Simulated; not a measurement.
N3+, 4 electrons, occupied as [He] 2s1 3d1 (not the ground configuration).

Method: Dirac Kohn-Sham, PBE, spin-unpolarised, spherical densities, point nucleus; open shells fill j = l - 1/2 first; computed with a radial shooting solver on a logarithmic mesh with Libxc functionals.

Energy parts (eV):
| part | energy |
|---|---|
| total | -1339.516 |
| kinetic | 1339.135 |
| electron-nucleus | -2891.779 |
| Hartree | 344.033 |
| exchange-correlation | -130.905 |

Orbitals (lengths in bohr, moments of r in powers of bohr; r(90%) holds 90 % of the orbital's charge):
| orbital | occ. | eigenvalue (eV) | <r> | r(90%) | <1/r> |
|---|---|---|---|---|---|
| 1s1/2 | 2 | -467.3055 | 0.2283 | 0.409 | 6.668 |
| 2s1/2 | 1 | -75.9267 | 1.070 | 1.65 | 1.367 |
| 3d3/2 | 1 | -21.0219 | 2.480 | 3.79 | 0.4776 |
| 3d5/2 | 0 | -21.0202 | 2.480 | 3.79 | 0.4775 |

The highest occupied level is 3d3/2 at -21.022 eV. The density falls to 0.001 e/bohr^3 at r = 3.61 bohr. Summed over all electrons, <r^2> = 8.595 bohr^2, which gives a Langevin (diamagnetic) susceptibility term of -6.81 x 10^-6 cm^3/mol.

Run time: the run behind this needed 0.06 s on one thread (processor not recorded).
